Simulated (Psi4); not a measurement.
Psi4 input (wB97X-D/6-31G*):

```
memory 1500 MB

molecule {
-1 1
C    -0.44991161    1.39431448   -0.49332290
C    -0.38828975   -0.12300563   -0.34327953
C    -1.71428859   -0.69467731    0.15517120
C     0.80659337   -0.52212586    0.55240168
N     2.02396280   -0.08490740   -0.02513007
H     0.56003119    1.73831203   -0.72661989
H    -0.75924994    1.85712399    0.45285797
H    -1.15654925    1.71191139   -1.27042991
H    -0.16869345   -0.54935201   -1.33076166
H    -1.65690951   -1.78341046    0.25393514
H    -2.54474858   -0.45703698   -0.52013322
H    -1.96368111   -0.28621460    1.14116079
H     0.68190076   -1.64211643    0.70608689
H     0.55129070   -0.10864403    1.57520187
H     2.76424902   -0.21325514    0.66878965
symmetry c1
no_reorient
no_com
}

set {
  basis 6-31G*
  reference rks
  scf_type pk
  dft_radial_points 99
  dft_spherical_points 590
  e_convergence 1e-8
  d_convergence 1e-7
  maxiter 150
}

e = energy('wb97x-d')
print_out(f'\nFINAL {e:.10f} DIPOLE {variable("CURRENT DIPOLE")[0]:.6f} {variable("CURRENT DIPOLE")[1]:.6f} {variable("CURRENT DIPOLE")[2]:.6f}\n')
```

Output:

```
   => Loading Basis Set <=

    Name: 6-31G*
    Role: ORBITAL
    Keyword: BASIS
    atoms 1-4  entry C          line   111 file 6-31gs.gbs
    atoms 5    entry N          line   128 file 6-31gs.gbs
    atoms 6-15 entry H          line    44 file 6-31gs.gbs

   => WB97X-D: Empirical Dispersion <=

    Chai and Head-Gordon Dispersion Correction
    Chai, J.-D.; Head-Gordon, M. (2010), J. Chem. Phys., 132: 6615-6620

        s6 =       1.000000

         ---------------------------------------------------------
                                   SCF
               by Justin Turney, Rob Parrish, Andy Simmonett
                          and Daniel G. A. Smith
                              RKS Reference
         ---------------------------------------------------------

  ==> Geometry <==

    Molecular point group: c1
    Full point group: C1

    Geometry (in Angstrom), charge = -1, multiplicity = 1:

       Center              X                  Y                   Z               Mass
    ------------   -----------------  -----------------  -----------------  -----------------
         C           -0.449911610000     1.394314480000    -0.493322900000    12.000000000000
         C           -0.388289750000    -0.123005630000    -0.343279530000    12.000000000000
         C           -1.714288590000    -0.694677310000     0.155171200000    12.000000000000
         C            0.806593370000    -0.522125860000     0.552401680000    12.000000000000
         N            2.023962800000    -0.084907400000    -0.025130070000    14.003074004430
         H            0.560031190000     1.738312030000    -0.726619890000     1.007825032230
         H           -0.759249940000     1.857123990000     0.452857970000     1.007825032230
         H           -1.156549250000     1.711911390000    -1.270429910000     1.007825032230
         H           -0.168693450000    -0.549352010000    -1.330761660000     1.007825032230
         H           -1.656909510000    -1.783410460000     0.253935140000     1.007825032230
         H           -2.544748580000    -0.457036980000    -0.520133220000     1.007825032230
         H           -1.963681110000    -0.286214600000     1.141160790000     1.007825032230
         H            0.681900760000    -1.642116430000     0.706086890000     1.007825032230
         H            0.551290700000    -0.108644030000     1.575201870000     1.007825032230
         H            2.764249020000    -0.213255140000     0.668789650000     1.007825032230

  Running in c1 symmetry.

  Rotational constants: A =      0.25691  B =      0.12107  C =      0.09117 [cm^-1]
  Rotational constants: A =   7702.07027  B =   3629.54030  C =   2733.27083 [MHz]
  Nuclear repulsion =  184.539180434806866

  Charge       = -1
  Multiplicity = 1
  Electrons    = 42
  Nalpha       = 21
  Nbeta        = 21

  ==> Algorithm <==

  SCF Algorithm Type is PK.
  DIIS enabled.
  MOM disabled.
  Fractional occupation disabled.
  Guess Type is SAD.
  Energy threshold   = 1.00e-08
  Density threshold  = 1.00e-07
  Integral threshold = 1.00e-12

  ==> Primary Basis <==

  Basis Set: 6-31G*
    Blend: 6-31G*
    Number of shells: 50
    Number of basis functions: 95
    Number of Cartesian functions: 95
    Spherical Harmonics?: false
    Max angular momentum: 2

  ==> DFT Potential <==

   => LibXC <=

    Version 7.1.2
    S. Lehtola, C. Steigemann, M. J. T. Oliveira, and M. A. L. Marques,  SoftwareX 7, 1–5 (2018) (10.1016/j.softx.2017.11.002)

   => Composite Functional: WB97X-D <=

    wB97X-D Hyb-GGA Exchange-Correlation Functional

    J.-D. Chai and M. Head-Gordon,  Phys. Chem. Chem. Phys. 10, 6615–6620 (2008) (10.1039/B810189B)

    Deriv               =              1
    GGA                 =           TRUE
    Meta                =          FALSE

    Exchange Hybrid     =           TRUE
    MP2 Hybrid          =          FALSE

   => Exchange-Correlation Functionals <=

    1.0000   wB97X-D range-separated functional

   => Exact (HF) Exchange <=

    0.7780            HF,LR [omega = 0.2000]
    0.2220               HF

   => LibXC Density Thresholds  <==

    XC_HYB_GGA_XC_WB97X_D:  1.00E-14

   => Molecular Quadrature <=

    Radial Scheme          =       TREUTLER
    Pruning Scheme         =           NONE
    Nuclear Scheme         =       TREUTLER

    Blocking Scheme        =         OCTREE
    BS radius alpha        =              1
    Pruning alpha          =              1
    Radial Points          =             99
    Spherical Points       =            590
    Total Points           =         812390
    Total Blocks           =           5648
    Max Points             =            256
    Max Functions          =             94
    Weights Tolerance      =       1.00E-15

  ==> Integral Setup <==

  Using in-core PK algorithm.
   Calculation information:
      Number of atoms:                  15
      Number of AO shells:              50
      Number of primitives:            115
      Number of atomic orbitals:        95
      Number of basis functions:        95

      Integral cutoff                 1.00e-12
      Number of threads:                 1

  Performing in-core PK
  Using 31197240 doubles for integral storage.
  We computed 768634 shell quartets total.
  Whereas there are 813450 unique shell quartets.

  Computing range-separated integrals for PK
  We computed 768634 wK shell quartets total.
  Whereas there are 813450 wK unique shell quartets.

  ==> DiskJK: Disk-Based J/K Matrices <==

    J tasked:                  Yes
    K tasked:                  Yes
    wK tasked:                 Yes
    Omega:               2.000E-01
    Schwarz Cutoff:          1E-12


  Cached 20.0% of DFT collocation blocks in 0.378 [GiB].

  Minimum eigenvalue in the overlap matrix is 4.0540792276E-03.
  Reciprocal condition number of the overlap matrix is 5.4714769410E-04.
    Using symmetric orthogonalization.

  ==> Pre-Iterations <==

  SCF Guess: Superposition of Atomic Densities via on-the-fly atomic UHF (no occupation information).

   -------------------------
    Irrep   Nso     Nmo
   -------------------------
     A         95      95
   -------------------------
    Total      95      95
   -------------------------

  ==> Iterations <==

                        Total Energy        Delta E     RMS |[F,P]|

   @RKS iter SAD:  -212.13074963056678   -2.12131e+02   0.00000e+00
   @RKS iter   1:  -212.59791030475259   -4.67161e-01   9.86233e-03 ADIIS/DIIS
   @RKS iter   2:  -212.63144104710875   -3.35307e-02   9.85509e-03 ADIIS/DIIS
   @RKS iter   3:  -213.05191947352594   -4.20478e-01   1.10382e-03 ADIIS/DIIS
   @RKS iter   4:  -213.05650366643670   -4.58419e-03   4.11418e-04 ADIIS/DIIS
   @RKS iter   5:  -213.05731430049036   -8.10634e-04   6.78816e-05 DIIS
   @RKS iter   6:  -213.05734175515914   -2.74547e-05   2.92451e-05 DIIS
   @RKS iter   7:  -213.05734691681275   -5.16165e-06   5.30354e-06 DIIS
   @RKS iter   8:  -213.05734741250632   -4.95694e-07   1.71951e-06 DIIS
   @RKS iter   9:  -213.05734748973762   -7.72313e-08   7.10908e-07 DIIS
   @RKS iter  10:  -213.05734749856950   -8.83188e-09   2.93197e-07 DIIS
   @RKS iter  11:  -213.05734749985751   -1.28802e-09   6.15319e-08 DIIS
  Energy and wave function converged.

  ==> Post-Iterations <==

   Electrons on quadrature grid:
      Ntotal   =   42.0000021429 ; deviation = 2.143e-06

    Orbital Energies [Eh]
    ---------------------

    Doubly Occupied:

       1A    -14.088487     2A    -10.124693     3A    -10.101795
       4A    -10.101427     5A    -10.085530     6A     -0.720995
       7A     -0.643572     8A     -0.606315     9A     -0.512687
      10A     -0.438177    11A     -0.362271    12A     -0.337036
      13A     -0.325495    14A     -0.301060    15A     -0.271599
      16A     -0.250559    17A     -0.222537    18A     -0.208213
      19A     -0.183402    20A     -0.051007    21A      0.024426

    Virtual:

      22A      0.330455    23A      0.376994    24A      0.386881
      25A      0.390325    26A      0.415999    27A      0.423156
      28A      0.433189    29A      0.438800    30A      0.472518
      31A      0.485978    32A      0.499610    33A      0.523241
      34A      0.532158    35A      0.608627    36A      0.769554
      37A      0.786748    38A      0.816339    39A      0.834897
      40A      0.850664    41A      0.934727    42A      0.970734
      43A      0.986786    44A      0.993114    45A      1.030358
      46A      1.037293    47A      1.093252    48A      1.132962
      49A      1.133436    50A      1.148228    51A      1.161480
      52A      1.164315    53A      1.180003    54A      1.206663
      55A      1.217168    56A      1.223590    57A      1.245978
      58A      1.257795    59A      1.297338    60A      1.314549
      61A      1.429604    62A      1.569633    63A      1.681958
      64A      1.694965    65A      1.744399    66A      1.839982
      67A      1.936738    68A      1.984920    69A      2.051188
      70A      2.072262    71A      2.128714    72A      2.203965
      73A      2.232376    74A      2.251094    75A      2.290316
      76A      2.336346    77A      2.393293    78A      2.421443
      79A      2.463886    80A      2.497979    81A      2.526275
      82A      2.561866    83A      2.711054    84A      2.725480
      85A      2.771183    86A      2.821148    87A      2.828104
      88A      2.992470    89A      3.053466    90A      3.161225
      91A      4.127662    92A      4.442657    93A      4.559673
      94A      4.660517    95A      4.867891

    Final Occupation by Irrep:
              A
    DOCC [    21 ]
    NA   [    21 ]
    NB   [    21 ]

  @RKS Final Energy:  -213.05734749985751

   => Energetics <=

    Nuclear Repulsion Energy =            184.5391804348068661
    One-Electron Energy =                -660.4547200669816220
    Two-Electron Energy =                 284.9625631288745922
    DFT Exchange-Correlation Energy =     -22.0966904022606307
    Empirical Dispersion Energy =          -0.0076805942967430
    VV10 Nonlocal Energy =                  0.0000000000000000
    Total Energy =                       -213.0573474998575136

Computation Completed

Properties will be evaluated at   0.000000,   0.000000,   0.000000 [a0]

Properties computed using the SCF density matrix

 Multipole Moments:

 ------------------------------------------------------------------------------------
     Multipole            Electronic (a.u.)      Nuclear  (a.u.)        Total (a.u.)
 ------------------------------------------------------------------------------------

 L = 1.  Multiply by 2.5417464519 to convert [e a0] to [Debye]
 Dipole X            :         -2.2908365           -0.0000001           -2.2908366
 Dipole Y            :          0.1217906            0.0000001            0.1217907
 Dipole Z            :          0.1524839           -0.0000003            0.1524836
 Magnitude           :                                                    2.2991339

 ------------------------------------------------------------------------------------

FINAL -213.0573474999 DIPOLE -2.290837 0.121791 0.152484

*** Psi4 exiting successfully. Buy a developer a beer!
```

The dipole moment of an ion depends on the origin.

The geometry given is a B3LYP-D3(BJ)/def2-TZVP minimum.
